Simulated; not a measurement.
Po VIII, configuration [Xe] 4f14 5d9. All-electron calculation, Dirac Kohn-Sham, PBE, spin-unpolarised, spherical densities, finite nucleus; open shells fill j = l - 1/2 first; Fermi nuclear charge, rms radius 5.5628 fm. Program: a radial shooting solver on a logarithmic mesh with Libxc functionals. Some entries of the table are withheld. Estimate them.

orbital,occ.,eigenvalue (hartree),<1/r> (bohr^-1),r(max) (bohr)
1s1/2,2,-3422.387,(1),0.009480
2s1/2,2,-619.9358,26.11,0.05548
2p1/2,2,-596.3426,26.08,0.04041
2p3/2,4,-506.0796,20.52,0.04835
3s1/2,2,-152.9911,9.569,(2)
3p1/2,2,-142.2455,9.483,0.1452
3p3/2,4,-121.9652,8.026,0.1612
3d3/2,4,-104.3020,7.927,0.1250
3d5/2,6,-100.0187,7.608,0.1293
4s1/2,2,-38.15036,4.074,0.3501
4p1/2,2,-33.44200,(3),(4)
4p3/2,4,-28.40845,(5),(6)
4d3/2,4,-20.73539,3.271,0.3696
4d5/2,6,-19.79550,3.159,0.3792
4f5/2,6,-9.81582,2.839,0.3324
4f7/2,8,-9.59553,2.797,0.3367
5s1/2,2,-9.58829,1.728,0.7530
5p1/2,2,-7.91712,(7),(8)
5p3/2,4,-6.89713,(9),(10)
5d3/2,4,-4.48375,1.199,0.9667
5d5/2,5,-4.34247,1.162,0.9928

Answer. 
(1) 1s1/2 <1/r> (bohr^-1): 105.1
(2) 3s1/2 r(max) (bohr): 0.1561
(3) 4p1/2 <1/r> (bohr^-1): 3.966
(4) 4p1/2 r(max) (bohr): 0.3472
(5) 4p3/2 <1/r> (bohr^-1): 3.463
(6) 4p3/2 r(max) (bohr): 0.3793
(7) 5p1/2 <1/r> (bohr^-1): 1.613
(8) 5p1/2 r(max) (bohr): 0.7849
(9) 5p3/2 <1/r> (bohr^-1): 1.434
(10) 5p3/2 r(max) (bohr): 0.8585

Run time: the run behind this took 0.12 s of wall time on one thread (processor not recorded).
